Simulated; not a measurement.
Program: an electronic-structure code.

input.yaml

```yaml
accuracy: low
crystal:
  lattice:
    - [6.911819, 0.0, 0.0]
    - [0.0, 6.911819, 0.0]
    - [0.0, 0.0, 6.911819]
  atoms:
    - { symbol: O, position: [0.68474883, 0.69762506, 0.77393122] }
    - { symbol: H, position: [0.724842, 0.67514548, 0.90461275] }
    - { symbol: H, position: [0.58674131, 0.59692427, 0.75922468] }
    - { symbol: O, position: [-0.11010564, 0.74327456, 0.16097348] }
    - { symbol: H, position: [-0.21869295, 0.79272167, 0.24934843] }
    - { symbol: H, position: [-0.09442171, 0.61773921, 0.20781548] }
    - { symbol: O, position: [0.50428063, 1.04631483, 0.623836] }
    - { symbol: H, position: [0.39961201, 1.02703754, 0.52455913] }
    - { symbol: H, position: [0.54107767, 0.90537381, 0.67152038] }
    - { symbol: O, position: [0.7955089, 0.34836245, 0.11793979] }
    - { symbol: H, position: [0.69009957, 0.3895455, 0.18831881] }
    - { symbol: H, position: [0.73802954, 0.29013463, 0.01503996] }
    - { symbol: O, position: [0.38297174, 0.24999225, 0.24439693] }
    - { symbol: H, position: [0.30837625, 0.22466183, 0.13280653] }
    - { symbol: H, position: [0.3279891, 0.34657446, 0.32475757] }
    - { symbol: O, position: [0.12956238, 1.09258013, 0.92930977] }
    - { symbol: H, position: [0.02920525, 0.99853177, 0.95915708] }
    - { symbol: H, position: [0.18678598, 1.06646106, 0.79962114] }
    - { symbol: S, position: [0.06814205, 0.48394631, 0.72102975] }
    - { symbol: O, position: [0.21869271, 0.58187247, 0.8428887] }
    - { symbol: O, position: [0.03216011, 0.53968642, 0.52139254] }
basis:
  ecutwfc: 420.0
kpoints:
  mp_grid: { grid: [1, 1, 1] }
hamiltonian:
  xc: pbe
  dispersion: d3bj
scf:
  occupations: { method: fermi_dirac, width: 0.05 }
  lower_state_search: "off"
  max_iter: 75
md:
  timestep: 0.5
  n_steps: 25
  ensemble: nvt
  temperature: 700.0
  initial_velocities: maxwell_boltzmann
  seed: 784346
  masses: [{ species: H, mass: 2.014 }]
```

Launched with:

```bash
$ dft run input.yaml --threads 1 --pin off --max-ram 3072MiB --backend cpu --events-out ev --progress --plain --runs-dir out
```

Question: Does this input run?

Answer: The program refused the input.

```
Error: YAML parse error: error: line 43 column 13: unknown variant `nvt`, expected one of nve, nve_milne, nvt_langevin, nvt_nose_hoover, npt_langevin
  --> <input>:43:13
   |
41 |   timestep: 0.5
42 |   n_steps: 25
43 |   ensemble: nvt
   |             ^ unknown variant `nvt`, expected one of nve, nve_milne, nvt_langevin, nvt_nose_hoover, npt_langevin
44 |   temperature: 700.0
45 |   initial_velocities: maxwell_boltzmann
```

Time and hardware: the PBE-D3(BJ) dynamics run behind this (21 atoms in its input) lasted 0.03 s of wall time on one thread of Intel Xeon Platinum 8488C (Sapphire Rapids). The host was shared, and the program was a development build.
